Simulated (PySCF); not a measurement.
Compound: C2H8BNO.
Atom-mapped SMILES: `[BH2-:1]1[CH2:2][O:3][CH2:4][NH2+:5]1` (hydrogens: H6, H7 on B1; H8, H9 on C2; H10, H11 on C4; H12, H13 on N5)

Computed by this run: PySCF 2.14.0, PBE0-D3(BJ)/def2-SVP geometry optimisation, gas phase; density fitting, grid level 1; the optimiser is geomeTRIC in internal coordinates, started from a GFN2-xTB structure with every atom displaced at random (about 0.01 Å).

At the end of the run (lengths in Å): B1–H6 1.225, B1–H7 1.223, B1–N5 1.648, O3–C4 1.361, C2–O3 1.447, C4–N5 1.487, C4–H10 1.102, B1–N5–C4 103.3°, C2–O3–C4 107.3°, C2–B1–N5 97.5°, B1–C2–O3 105.9°, N5–B1–C2–O3 -7°, B1–C2–O3–C4 34°, C2–O3–C4–N5 -48°, H6–B1–C2–O3 -120°, H6–B1–N5–C4 101°.

Problem. These geometries were met on the way; a selection of coordinates is given. Order them by energy above the end point, lowest first.
A. B1–H6 1.226, B1–H7 1.221, B1–N5 1.637, O3–C4 1.363, C2–O3 1.451, C4–N5 1.484, C4–H10 1.103, B1–N5–C4 101.9°, C2–O3–C4 108.8°, C2–B1–N5 97.2°, B1–C2–O3 106.3°, N5–B1–C2–O3 6°, B1–C2–O3–C4 21°, C2–O3–C4–N5 -43°, H6–B1–C2–O3 -103°, H6–B1–N5–C4 88°
B. B1–H6 1.233, B1–H7 1.227, B1–N5 1.626, O3–C4 1.376, C2–O3 1.442, C4–N5 1.483, C4–H10 1.095, B1–N5–C4 101.8°, C2–O3–C4 108.5°, C2–B1–N5 97.3°, B1–C2–O3 106.5°, N5–B1–C2–O3 7°, B1–C2–O3–C4 21°, C2–O3–C4–N5 -43°, H6–B1–C2–O3 -103°, H6–B1–N5–C4 86°
C. B1–H6 1.172, B1–H7 1.173, B1–N5 1.684, O3–C4 1.328, C2–O3 1.463, C4–N5 1.501, C4–H10 1.112, B1–N5–C4 101.2°, C2–O3–C4 107.3°, C2–B1–N5 96.1°, B1–C2–O3 107.0°, N5–B1–C2–O3 -1°, B1–C2–O3–C4 29°, C2–O3–C4–N5 -48°, H6–B1–C2–O3 -111°, H6–B1–N5–C4 94°

Solution. A (0.009 eV), B (0.027 eV), C (0.113 eV).

| step | E above end (eV) | rms distance from the end, all atoms (Å) | largest force (eV/Å) | rms shift of all bonds from the end (Å) |
| --- | --- | --- | --- | --- |
| 3 | 0.009 | 0.161 | 0.071 | 0.004 |
| 1 | 0.027 | 0.170 | 0.725 | 0.009 |
| 0 | 0.113 | 0.079 | 1.807 | 0.025 |

Rows stand in the order of the answer.

The PBE0-D3(BJ)/def2-SVP geometry optimisation behind this (13 atoms in its input) took 46 s of wall time on one thread of Arm Neoverse V1, with a peak memory of 0.46 GiB. The host was shared with other jobs, which can slow a run.
